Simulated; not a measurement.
Reaction (substitution at a C–C bond): `CC#CC` + `[OH][Sn][Cl]` → `C[O][Sn][Cl]` + `C#CC`

Calculated with an electronic-structure code (gas phase, PBE0-D4/def2-TZVP geometries, no zero-point term in ΔE). CBS: MP2 limit from def2 TZ/QZ plus the TZ coupled-cluster correction, frozen cores. This one scheme is used for every species. DFT in def2-TZVPP. def2 core potentials past Kr. For Sn outer-core shells are correlated without core-valence functions, which leaves a few kJ/mol of doubt a bond. Each species was taken in one conformer, which may not be the lowest.

(1) Is it downhill or uphill in electronic energy at CCSD(T)/CBS, and by how much? (Best estimate.)

(2) What do these levels give: revPBE-D4, BLYP-D4, r2SCAN0-D4, CAM-B3LYP-D4, PBE-QIDH, revPBE, LC-ωPBE, MP2/def2-SVP, CCSD(T)/def2-SVP, MP2/def2-QZVPP, HF/CBS(def2), MP2/CBS(def2)? (Best estimate.)

Largest T1 diagnostic among the species: 0.017.

Answers

(1) Computed: Uphill: ΔE = +0.66 eV.

(2) The program gave: revPBE-D4 0.66, BLYP-D4 0.58, r2SCAN0-D4 0.71, CAM-B3LYP-D4 0.62, PBE-QIDH 0.72, revPBE 0.71, LC-ωPBE 0.72, MP2/def2-SVP 0.59, CCSD(T)/def2-SVP 0.52, MP2/def2-QZVPP 0.71, HF/CBS(def2) 0.64, MP2/CBS(def2) 0.71 eV.

The D4 term adds −0.04 eV with B3LYP and −0.02 eV with PBE0; it sums over pairs of atoms, weighted by their polarisabilities, and B3LYP, whose exchange is more repulsive, gets the larger term. Leaving LDA and LC-ωPBE aside and taking each functional with its dispersion term where it has one, the values spread over 0.14 eV, from BLYP-D4 to PBE-QIDH. At CCSD(T), def2-SVP lies −0.13 eV from the extrapolated value and def2-TZVPP −0.02 eV.

B3LYP here is the variant with VWN-RPA as its local correlation; programs differ in this.

Wall times of runs on species here (4 to 10 atoms): LC-wPBE/def2-TZVPP single point (3 runs), 0.75 to 1.9 s each on 4 threads; PBE0-D4/def2-TZVPP single point (4 runs), 0.75 to 2.4 s each on 2 to 4 threads; PBE0-D4/def2-TZVP relaxation (4 runs), 4.9 to 21 s each on 2 to 4 threads; CCSD(T)/def2-QZVPP single point, 78 s on 4 threads. They ran on various Arm Neoverse and Intel Xeon processors (where recorded). Some hosts were shared, and the program was a development build.
